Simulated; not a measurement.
Reactions of Al₂H₅N, SMILES `[AlH2][NH][AlH2]`.

Isolated molecules relaxed with PBE0-D4/def2-TZVP; ΔE leaves out vibrations. CCSD(T)/CBS is the MP2 limit (def2-TZVPP, def2-QZVPP) plus CCSD(T) − MP2 in def2-TZVPP, frozen cores. This one scheme is used for every species. DFT in def2-TZVPP. For Se outer-core shells are correlated without core-valence functions, which leaves a few kJ/mol of doubt a bond. Scalar relativity is left out up to krypton. One conformer a species, not always the lowest.

```
                                                           reaction  MP2/CBS(def2) (kJ/mol)  CCSD/CBS(def2) (kJ/mol)  ωB97X-V (kJ/mol)  ωB97M-V (kJ/mol)
        `[AlH2][NH][AlH2]` + `NBO` → `OB[NH][AlH2]` + `[NH2][AlH2]`                      13                       12                13                13
                            `[AlH2][NH][AlH2]` → `[NH2][AlH][AlH2]`                     111                       98                98               109
`[AlH2][NH][AlH2]` + `C[SiH2]N` → `C[SiH](N)[AlH2]` + `[NH2][AlH2]`                     121                      113               109               116
           `[AlH2][NH][AlH2]` + NH₃ → `[NH2][AlH2]` + `[NH2][AlH2]`                       1                       -1                -2                -2
      `[AlH2][NH][AlH2]` + `C[SeH]` → `C[Se][AlH2]` + `[NH2][AlH2]`                     -28                      -26               -23               -23
```

**Question.** Give the CCSD(T)/CBS values in the same order. (Best estimate.)

**Answer.** The calculation gave: 12, 99, 112, 1, -26 kJ/mol.

Largest T1 diagnostic: 0.012, for `[NH2][AlH][AlH2]`.

Wall-clock times of runs on species here (4 to 12 atoms): PBE0-D4/def2-TZVPP single point (10 runs), 0.46 to 3 s each on 2 to 4 threads; wB97M-V/def2-TZVPP single point (10 runs), 1.9 to 13 s each on 2 to 4 threads; PBE0-D4/def2-TZVP relaxation (10 runs), 2.4 to 94 s each on 2 to 4 threads; PBE0-D4/def2-TZVP vibrational analysis (9 runs), 7.5 s to 1.8 min each on 2 threads. They ran on various AMD EPYC, Arm Neoverse and Intel Xeon processors (where recorded). Some hosts were shared, so the times are rough. The program was a development build.
